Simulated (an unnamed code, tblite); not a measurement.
Removing and adding an electron: NbCpO(NMe2)2 (C9H17N2NbO). The state is a singlet with charge 0. Geometry: r2SCAN-D4/def2-SVP. The unnamed code, gas phase; energy differences of separate SCF runs; the oxidised species was run as a doublet alone; the reduced species was run as a doublet alone.

```xyz
30

Nb    0.385   -0.012    0.623
C    -1.719    1.493    0.381
C    -0.618    2.331    0.699
C    -0.167    1.992    2.005
C    -0.981    0.932    2.487
C    -1.933    0.617    1.478
H    -2.291    1.510   -0.549
H    -0.191    3.103    0.057
H     0.674    2.443    2.534
H    -0.871    0.428    3.448
H    -2.695   -0.161    1.539
O     1.641   -0.490    1.694
N     1.384    0.621   -0.997
C     2.827    0.731   -1.081
C     0.733    1.085   -2.199
H     3.221    0.145   -1.937
H     3.298    0.357   -0.162
H     3.146    1.784   -1.235
H    -0.364    0.986   -2.131
H     0.958    2.154   -2.408
H     1.060    0.503   -3.086
N    -0.441   -1.759    0.085
C    -1.521   -1.861   -0.868
C    -0.086   -3.045    0.649
H    -1.253   -2.530   -1.711
H    -1.775   -0.878   -1.300
H    -2.446   -2.271   -0.406
H     0.750   -2.942    1.354
H    -0.943   -3.506    1.186
H     0.218   -3.757   -0.147
```

In the def2 sets Nb takes a core potential; there is no spin–orbit coupling. The xTB rows come from tblite.

(1) Estimate orbital energies and vertical ionisation energies and electron affinities at: GFN1-xTB; GFN2-xTB; PBE-D4/def2-SVP; PBE0-D4/def2-SVP.

Answers

(1) 
```csv
level,−HOMO (eV),vertical IE (eV),−LUMO (eV),vertical EA (eV),HOMO–LUMO gap (eV),IE − EA (eV),remarks
GFN1-xTB,9.72,12.12,8.05,5.65,1.67,6.47,–
GFN2-xTB,9.38,11.77,6.90,4.36,2.48,7.41,–
PBE-D4/def2-SVP,4.48,6.81,1.33,-0.93,3.15,7.74,HOMO above zero (-1 doublet)
PBE0-D4/def2-SVP,5.61,7.04,0.54,-0.85,5.07,7.89,HOMO above zero (-1 doublet)
```

   A HOMO above zero means that the electron is unbound at that level or that self-interaction error raises the level; the energy of removing that electron tells which. Raw xTB energy differences between charge states are shifted by several eV; the methods need an empirical correction for them. Sets without diffuse functions give affinities that are too small. A negative affinity means that the extra electron isn't bound; its size then hangs on the basis.

Wall time of the runs with 30 atoms in the input: PBE-D4/def2-SVP single point in the unnamed code (3 runs), 7.5 to 19 s each on 4 threads; PBE0-D4/def2-SVP single point in the unnamed code (3 runs), 14 s to 2.4 min each on 4 threads. They ran on Arm Neoverse V2. Each time covers all that its run computed. The hosts were shared with other jobs. The unnamed code was a development build.
